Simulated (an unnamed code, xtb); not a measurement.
**C3H11NSn: which of two structures lies lower**

Structure I is a singlet given by its coordinates and structure II is a singlet given by its coordinates. Both are isolated molecules in the gas phase, relaxed with B3LYP-D3(BJ)/def2-SVP.

I (Å):

```xyz
16

C    -0.2614    0.1859    2.0250
C     0.2347    0.4534    0.5997
C     0.7579   -0.7883   -0.1216
N     0.0943    1.2127   -2.6512
Sn    1.7372   -0.5221   -2.1408
H    -1.0737   -0.5601    2.0285
H     0.5524   -0.2128    2.6531
H    -0.6418    1.1016    2.5092
H    -0.6042    0.8991    0.0281
H     1.0246    1.2257    0.6283
H     1.5528   -1.2617    0.4859
H    -0.0399   -1.5471   -0.2141
H     2.7043    0.8833   -1.5526
H     0.4566    1.8554   -3.3569
H    -0.0787    1.7464   -1.7971
H    -0.8012    0.8526   -2.9846
```

Close contacts (Å): C1–C2 1.53, C2–C3 1.53, C3–Sn5 2.26, N4–Sn5 2.44, C1–H6 1.10, C1–H7 1.10, C1–H8 1.10, C2–H9 1.11, C2–H10 1.11, C3–H11 1.11, C3–H12 1.10, N4–H14 1.02, N4–H15 1.02, N4–H16 1.02, Sn5–H13 1.80.

II (Å):

```xyz
16

C     0.1898    0.6870    1.3239
C     0.7941    0.0168    0.0945
C     1.3582   -1.3695    0.4066
N     1.8244    0.9031   -0.4964
Sn    1.0782    3.0054   -1.4565
H    -0.6160    0.0665    1.7428
H    -0.2268    1.6743    1.0753
H     0.9517    0.8247    2.1106
H     0.0123   -0.0782   -0.6771
H     2.1513   -1.3099    1.1715
H     1.7834   -1.8424   -0.4934
H     0.5694   -2.0336    0.7928
H     2.5722    1.0775    0.1802
H     2.2643    0.4556   -1.3022
H     0.0610    1.9256   -2.4775
H     2.4931    2.7582   -2.5442
```

Close contacts (Å): C1–C2 1.53, C2–C3 1.53, C2–N4 1.48, N4–Sn5 2.43, C1–H6 1.10, C1–H7 1.10, C1–H8 1.10, C2–H9 1.10, C3–H10 1.10, C3–H11 1.10, C3–H12 1.10, N4–H13 1.02, N4–H14 1.02, Sn5–H15 1.80, Sn5–H16 1.80.

Runs give these differences E(II) − E(I): GFN2-xTB −76.7 kJ/mol; HF/STO-3G +22.4 kJ/mol (at GFN2-xTB geometries); r2SCAN-D4/def2-SVP +3.0 kJ/mol (at GFN2-xTB geometries).

Estimate E(II) − E(I) at the level CCSD(T)/def2-SVP + ΔMP2/def2-TZVPP.

Calculated at CCSD(T)/def2-SVP + ΔMP2/def2-TZVPP: E(II) − E(I) = +19.4 kJ/mol, so structure I lies lower.

The same difference at several levels:

| level | geometry | E(II) − E(I) (kJ/mol) | departure from the last row (kJ/mol) | job, with rough time for the two |
| --- | --- | --- | --- | --- |
| GFN2-xTB | GFN2-xTB | −76.7 | −96.1 | optimisation |
| HF/STO-3G | GFN2-xTB | +22.4 | +3.0 | single point, 1.3 s |
| r2SCAN-D4/def2-SVP | GFN2-xTB | +3.0 | −16.4 | single point, 7.2 s |
| B3LYP-D3(BJ)/def2-SVP | B3LYP-D3(BJ)/def2-SVP | +3.1 | −16.3 | optimisation, 3.1 min |
| HF/def2-SVP | B3LYP-D3(BJ)/def2-SVP | −0.3 | −19.7 | part of the CCSD(T) run |
| MP2/def2-SVP | B3LYP-D3(BJ)/def2-SVP | +10.7 | −8.7 | part of the CCSD(T) run |
| CCSD(T)/def2-SVP | B3LYP-D3(BJ)/def2-SVP | +4.5 | −14.9 | single point |
| CCSD(T)/def2-SVP + ΔMP2/def2-TZVPP | B3LYP-D3(BJ)/def2-SVP | +19.4 |  | single point, 2.6 min |

GFN2-xTB puts the two in the other order. HF/def2-SVP finds them nearly level. The largest departure from CCSD(T)/def2-SVP + ΔMP2/def2-TZVPP is that of GFN2-xTB, 96.1 kJ/mol. The last row adds to CCSD(T) the change of the MP2 difference between the two basis sets, here +14.9 kJ/mol, a large step that makes the value less sure.

With harmonic frequencies from B3LYP-D3(BJ)/def2-SVP (ideal gas, rigid rotor, one conformer each, 298.15 K, 1 atm): on the last row, ΔE + ΔZPE = +15.3 kJ/mol. A mode under 50 cm⁻¹ makes harmonic enthalpies and free energies unreliable, so none is given.

The correlated steps freeze 8 core orbitals; the filled d shell of Sn is correlated, in a basis made for valence electrons. Atoms past krypton carry core potentials in the def2 sets, other sets are all-electron and non-relativistic, and no spin–orbit term is included. Run with the unnamed code, xtb 6.7.1; the last row on 2 threads of Arm Neoverse V1 on a shared host.
